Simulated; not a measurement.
Two structures of CH7AlO2, singlet, reached by relaxing down either side of one saddle point (PBE0-D4/def2-TZVP). Energies are electronic, without zero-point energy. Basis: def2-TZVPP and def2-QZVPP; cores frozen in the correlated methods. Extrapolation: Hartree–Fock as exp(−7.88 √X), correlation as X^−2.97. First:

```csv
atom,x (Å),y (Å),z (Å)
Al1,0.0918,-0.0897,-0.5796
H2,0.8893,0.2879,-1.9140
C3,0.9889,-1.0287,0.8821
O4,-1.6347,-0.2813,-0.7600
H5,-0.0819,2.4519,-0.5963
O6,-0.3611,1.7707,0.0251
H7,1.9726,-0.5963,1.0924
H8,0.4124,-1.0024,1.8122
H9,1.1580,-2.0831,0.6377
H10,-2.1145,-1.0679,-0.5123
H11,-1.3207,1.6391,-0.0873
```

Second:

Al1  (-0.512, 0.194, 0.208)
H2  (0.598, 0.516, -2.065)
C3  (0.908, -0.892, 0.959)
O4  (-1.782, -0.420, -0.745)
H5  (0.969, 1.047, -1.686)
O6  (-0.590, 1.840, 0.615)
H7  (1.770, -0.276, 1.230)
H8  (0.577, -1.402, 1.868)
H9  (1.248, -1.663, 0.263)
H10  (-1.884, -1.345, -0.961)
H11  (-1.303, 2.402, 0.315)
(Å)

(1) Which bonds change from the first to the second?

(2) Give the saddle point's structure and its height above each. (An estimate is asked for; the value comes from the calculation.)

The T1 diagnostic stays at or below 0.012.

Results:

(1) CH₅AlO ([CH3][AlH][OH]) + H₂O → CH₅AlO₂ ([CH3][Al]([OH])[OH]) + H₂; bonds formed: H2–H5; dative contacts that become bonds: Al1–O6; bonds broken: Al1–H2, H5–O6.

(2) Computed: 0.716 eV above the first and 1.175 eV above the second (CCSD(T) at an estimated basis limit (MP2 extrapolated from triple and quadruple zeta, plus CCSD(T) − MP2 in triple zeta)).
```
11
angstrom
Al -0.1998 0.0221 -0.2398
H 0.6547 0.7927 -1.5940
C 0.9753 -1.0161 0.9026
O -1.7598 -0.4552 -0.7384
H 0.2521 1.5943 -0.9871
O -0.3139 1.8546 0.0531
H 1.8914 -0.4667 1.1366
H 0.4897 -1.2668 1.8510
H 1.2712 -1.9584 0.4317
H -2.0831 -1.3527 -0.7159
H -1.1778 2.2522 -0.0999
```

The step is the kind of ligand exchange by which a precursor binds to a hydroxyl group, or is hydrolysed, in atomic layer deposition of oxides.

Labels in which every atom is bracketed show which atoms are joined, not bond orders.

For scale, one of the runs: CCSD(T)/def2-TZVPP, 233 basis functions, launched by `dft run in.yaml --threads 4 --pin off --events-out ev --progress --plain --max-ram 9574MiB`. Time: 89 s of wall clock on 4 CPU threads of an Arm Neoverse V1; the host was shared. Peak host memory: 4.2 GiB.
